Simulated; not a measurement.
Reaction (substitution at a C–C bond): `C#CC1[SiH2]S1` + `CCO` → `C#COCC` + `C1[SiH2]S1`

Gas-phase electronic energies from the program, PBE0-D4/def2-TZVP geometries. CBS: MP2 limit from def2 TZ/QZ plus the TZ coupled-cluster correction, frozen cores. Functionals use def2-TZVPP. One conformer a species, not always the lowest.

`C#CC1[SiH2]S1`:

```xyz
9

C     1.651    0.364    1.659
C     1.060    0.254    0.618
C     0.343    0.134   -0.608
Si   -1.473   -0.260   -0.627
S    -0.002   -1.614   -1.208
H     2.179    0.457    2.578
H     0.721    0.757   -1.415
H    -2.322    0.361   -1.667
H    -2.155   -0.453    0.668
```

`CCO`:

Cartesian coordinates in Å:
```
C -0.502 -0.009 -0.763
C 0.177 -0.357 0.544
O 1.317 0.438 0.800
H -1.347 -0.676 -0.951
H 0.200 -0.095 -1.595
H -0.886 1.016 -0.746
H 0.540 -1.387 0.519
H -0.541 -0.288 1.374
H 1.043 1.359 0.819
```

`C#COCC`:

```xyz
11

C     1.076   -2.294   -0.051
C     0.138   -1.571   -0.250
O    -0.884   -0.819   -0.479
C    -0.918    0.417    0.272
C     0.155    1.373   -0.176
H     1.897   -2.947    0.113
H    -1.917    0.811    0.087
H    -0.824    0.171    1.334
H     1.147    0.943   -0.021
H     0.041    1.619   -1.233
H     0.089    2.296    0.404
```

`C1[SiH2]S1`:

```xyz
7

C     0.116    0.688    0.630
Si   -0.120   -0.561   -0.700
S     0.129   -1.044    1.313
H    -0.728    1.277    0.975
H     1.071    1.195    0.733
H     0.988   -0.833   -1.641
H    -1.456   -0.722   -1.312
```

| level | ΔE (kcal/mol) |
| --- | --- |
| ωB97M-V | 13.3 |
| r2SCAN | 13.0 |
| SCS-MP2/def2-QZVPP | 15.9 |
| CCSD/CBS(def2) | 15.2 |

(1) What does CCSD(T)/CBS give? (Best estimate.)

Largest T1 diagnostic among the species: 0.013.

Answers

(1) Computed: +15.3 kcal/mol. The listed levels differ from it by -2.0, -2.3, 0.6, -0.1 kcal/mol.

In def2-TZVPP, CCSD(T) changes the Hartree–Fock value by +2.4 kcal/mol (the triples alone add +0.2 kcal/mol) and MP2 changes it by +4.0 kcal/mol.

CCSD(T)/CBS has its own doubt, a few kJ/mol and more with outer-core shells, so smaller differences from it don't rank the levels.

Wall times of runs on species here (7 to 11 atoms): PBE0-D4/def2-TZVPP single point (4 runs), 1.4 to 4 s each on 2 to 4 threads; B97M-V/def2-TZVPP single point (3 runs), 5.5 to 10 s each on 2 threads; wB97M-V/def2-TZVPP single point (4 runs), 4.2 to 14 s each on 2 to 4 threads; MP2/def2-QZVPP single point (4 runs), 13 to 26 s each on 2 to 4 threads; CCSD(T)/def2-TZVPP single point (4 runs), 29 to 95 s each on 2 to 4 threads; PBE0-D4/def2-TZVP vibrational analysis (3 runs), 63 s to 3.2 min each on 2 threads. They ran on various AMD EPYC and Intel Xeon processors (where recorded). Some hosts were shared with other jobs. The program was a development build.
